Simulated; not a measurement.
# Four-centre ligand exchange

Start structure (SiNH$_{4}$F$_{3}$, closed shell), relaxed at PBE0-D4/def2-TZVP:

```csv
atom,x (Å),y (Å),z (Å)
Si1,-0.6547,-0.7066,-0.2687
H2,0.5633,-1.4687,-0.5857
F3,-1.7477,-1.8081,-0.6866
F4,-1.0824,-0.5135,1.2601
F5,-1.1178,0.4721,-1.2452
H6,1.4373,0.4810,1.0520
N7,0.8339,0.8150,0.3088
H8,0.3547,1.6442,0.6433
H9,1.4135,1.0845,-0.4782
```

The step: SiHF₃ ([F][SiH]([F])[F]) + NH₃ → SiNH₂F₃ ([NH2][Si]([F])([F])[F]) + H₂; bonds formed: H2–H6; dative contacts that become bonds: Si1–N7; bonds broken: Si1–H2, H6–N7. Program: an electronic-structure code. Basis: def2-TZVPP and def2-QZVPP. Cores are frozen in the correlated methods. Extrapolation: Hartree–Fock as exp(−7.88 √X), correlation as X^−2.97. Energies below are by CCSD(T) at an estimated basis limit (MP2 extrapolated from triple and quadruple zeta, plus CCSD(T) − MP2 in triple zeta).

**Question.** What are the electronic barrier and the energy of the step, from the start structure to the end structure? (Judge from chemistry; the value comes from the calculation.)

**Answer.** The calculation gives: Barrier 46.00 kcal/mol; step energy -6.50 kcal/mol (downhill); reverse barrier, their difference, 52.50 kcal/mol. Barrier and step energy count from the start structure, the reverse barrier from the end structure.

The saddle point: One imaginary mode of 1442i cm⁻¹.
| pair | start (Å) | saddle (Å) | end (Å) |
| --- | --- | --- | --- |
| Si1–N7 | 2.21 | 1.83 | 1.67 |
| H2–H6 | 2.69 | 1.09 | 0.75 |
| Si1–H2 | 1.47 | 1.75 | 4.38 |
| H6–N7 | 1.01 | 1.26 | 2.86 |

Zero-point energy (harmonic, PBE0-D4): ZPE is 35.65 kcal/mol at the start and 31.76 kcal/mol at the saddle, so the barrier goes from 46.00 to 42.11 kcal/mol.

T1 diagnostic: at most 0.012.

Labels in which every atom is bracketed show which atoms are joined, not bond orders.

For scale, one of the runs: CCSD(T)/def2-TZVPP, 222 basis functions (an equivalent command: `dft run in.yaml --threads 4`). Time: 2.1 min of wall clock on 4 CPU threads; the host was shared. Peak host memory: 3.8 GiB.
